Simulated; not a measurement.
Total energies of cis-MoO2(hfac)2 (C10H2F12MoO6) from the program at PBE-D4/def2-TZVP, gas phase (1 Eh = 27.2114 eV = 2625.5 kJ/mol). The reference geometry is relaxed at r2SCAN-D4/def2-SVP.

```xyz
31

Mo   -0.173    1.581   -1.511
O     0.847    2.901   -1.730
O    -1.355    1.728   -2.698
O     1.019    0.869    0.259
C     0.658    0.730    1.449
C     1.591   -0.155    2.290
F     2.823    0.351    2.304
F     1.641   -1.375    1.733
F     1.166   -0.285    3.550
C    -0.502    1.279    2.034
C    -1.367    2.046    1.272
C    -2.579    2.727    1.917
F    -2.497    4.047    1.749
F    -2.646    2.469    3.228
F    -3.700    2.291    1.342
O    -1.294    2.281    0.016
H    -0.708    1.123    3.092
O     1.022    0.219   -2.405
C     1.252   -1.029   -2.250
C     2.434   -1.510   -3.099
F     3.534   -0.837   -2.762
F     2.178   -1.292   -4.390
F     2.664   -2.815   -2.925
C     0.567   -1.915   -1.433
C    -0.574   -1.485   -0.725
C    -1.293   -2.455    0.225
F    -2.584   -2.544   -0.087
F    -1.191   -1.977    1.477
F    -0.759   -3.680    0.198
O    -1.073   -0.337   -0.758
H     0.899   -2.949   -1.362
```

| state | geometry | energy (Eh) |
| --- | --- | --- |
| charge 0 singlet | reference | -2099.10058 |
| charge 1 doublet | reference | -2098.74562 |
| charge 1 doublet | relaxed at r2SCAN-D4/def2-SVP | -2098.74751 |
| charge -1 doublet | reference | -2099.19373 |
| free Mo atom (septet) | – | -68.12409 |
| free O atom (triplet) | – | -75.00967 |
| free C atom (triplet) | – | -37.79597 |
| free F atom (doublet) | – | -99.66912 |
| free H atom (doublet) | – | -0.49962 |

In the def2 sets Mo takes a core potential; there is no spin–orbit coupling. Single mean-field runs in def2-TZVP are fitted with def2-universal-jkfit.

(1) Work out the vertical ionisation energy to the doublet.

(2) Work out the vertical electron affinity, to the doublet.

(3) Give the fundamental gap IE − EA, the Mulliken electronegativity (IE + EA)/2 and the hardness (IE − EA)/2.

(4) How much does the charge 1 doublet relax, and what is the adiabatic ionisation energy?

(5) What is the binding energy per atom against free atoms?

(1) E(charge 1 doublet) − E(charge 0 singlet) = -2098.74562 − (-2099.10058) = 0.35496 Eh = 9.66 eV. For comparison, −ε of the highest occupied level is 7.48 eV at this level, 2.18 eV less.

(2) E(charge 0 singlet) − E(charge -1 doublet) = -2099.10058 − (-2099.19373) = 0.09315 Eh = 2.53 eV. The basis lacks diffuse functions, which makes affinities too small.

(3) From the values in Eh: IE − EA = 0.35496 − 0.09315 = 0.26181 Eh = 7.12 eV; (IE + EA)/2 = 6.10 eV; (IE − EA)/2 = 3.56 eV. The HOMO–LUMO gap of the same run is 2.89 eV, 4.23 eV smaller than the fundamental gap.

(4) Relaxation: -2098.74562 − (-2098.74751) = 0.00189 Eh = 0.05 eV. Adiabatic ionisation energy: 0.35307 Eh = 9.61 eV, without zero-point energy. 

(5) Atoms: 1 × (-68.12409) + 6 × (-75.00967) + 10 × (-37.79597) + 12 × (-99.66912) + 2 × (-0.49962) = -2093.17049 Eh. Binding: -2093.17049 − (-2099.10058) = 5.93009 Eh = 161.37 eV, or 5.21 eV for each of 31 atoms (no zero-point energy, no counterpoise term).

The restricted singlet is unstable towards broken spin symmetry in Hartree–Fock (as tested in another run); at PBE-D4/def2-TZVP this wasn't settled. At PBE-D4/def2-TZVP the gap within one spin of the charge 1 doublet nearly closes, so an electron or hole may be smeared out by delocalisation error. At PBE-D4/def2-TZVP the gap within one spin of the charge -1 doublet nearly closes, so an electron or hole may be smeared out by delocalisation error.

Run times: 4 timed runs behind this (PBE-D4/def2-TZVP single point; inputs of 31 atoms) took 15 to 18 s of wall time each, on one NVIDIA H100 GPU, with 2 threads of AMD EPYC 7R13. Launch command: `dft run in.yaml --threads 2 --pin off --events-out ev --progress --plain --max-ram 32768MiB --backend cuda --devices 0, --max-vram 18GiB`. The hosts and some GPUs were shared, so the times are rough. The program was a development build.
